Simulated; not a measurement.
Consider the substitution at a C–C bond: `CC(C)CC(C)(C)C` + `CO[SiH](F)S` → `CO[SiH](F)SC` + `CCCC(C)(C)C`.

Isolated molecules relaxed with PBE0-D4/def2-TZVP; ΔE leaves out vibrations. CCSD(T)/CBS is the MP2 limit (def2-TZVPP, def2-QZVPP) plus CCSD(T) − MP2 in def2-TZVPP, frozen cores. DFT in def2-TZVPP. B3LYP here is the variant with VWN-RPA as its local correlation; programs differ in this. One conformer a species, not always the lowest.

(1) Is it downhill or uphill in electronic energy at CCSD(T)/CBS, and by how much? (An estimate is asked.)

(2) What do these levels give: PBE-D4, B3LYP-D4, ωB97X-V, ωB97M-V, B2PLYP, PBE, r2SCAN, PBE0, CCSD/def2-TZVPP, HF/def2-QZVPP, MP2/def2-QZVPP, MP2/CBS(def2)? (Best estimate.)

Largest T1 diagnostic among the species: 0.012.

## Answers

(1) The calculation gave: Uphill: ΔE = +0.04 eV.

(2) The program gave: PBE-D4 -0.02, B3LYP-D4 -0.02, ωB97X-V 0.02, ωB97M-V 0.04, B2PLYP -0.01, PBE -0.05, r2SCAN -0.01, PBE0 -0.03, CCSD/def2-TZVPP 0.08, HF/def2-QZVPP -0.06, MP2/def2-QZVPP 0.05, MP2/CBS(def2) 0.04 eV.

In def2-TZVPP, CCSD(T) changes the Hartree–Fock value by +0.14 eV (the triples alone add +0.01 eV) and MP2 changes it by +0.13 eV. The D4 term adds +0.04 eV with B3LYP and +0.03 eV with PBE0; it sums over pairs of atoms, weighted by their polarisabilities, and B3LYP, whose exchange is more repulsive, gets the larger term.

Wall times of runs on species here (10 to 26 atoms): PBE0-D4/def2-TZVPP single point (4 runs), 2.4 to 3.6 s each on 2 to 6 threads, plus one NVIDIA H100 GPU for 3 of the runs; PBE0-D4/def2-TZVP vibrational analysis, 2.4 min on 4 threads. They ran on AMD EPYC 7R13 or Intel Xeon at 2.8 GHz (where recorded). Some hosts and some GPUs were shared, so the times are rough. The program was a development build.
